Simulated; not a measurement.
The numbers below are computed, except where a source is named.
Problem. All-electron atom: Md62+ in [Kr] 4d3. Code: a radial shooting solver on a logarithmic mesh with Libxc functionals. Model: scalar-relativistic Kohn-Sham, PBE, spin-unpolarised, spherical densities, point nucleus. Some entries of the table are withheld. Estimate them.

orbital,occ.,eigenvalue (eV),<1/r> (bohr^-1)
1s,2,-150374.6,148.2
2s,2,-32131.17,(1)
2p,6,-26365.94,27.29
3s,2,-10938.68,12.87
3p,6,-9357.261,10.78
3d,10,-8233.747,9.869
4s,2,-5130.019,(2)
4p,6,-4553.806,(3)
4d,3,(4),4.959

Solution. 
(1) 2s <1/r> (bohr^-1): 34.94
(2) 4s <1/r> (bohr^-1): 6.140
(3) 4p <1/r> (bohr^-1): 5.361
(4) 4d eigenvalue (eV): -4107.066

The run behind this took 0.13 s on one thread (processor not recorded).
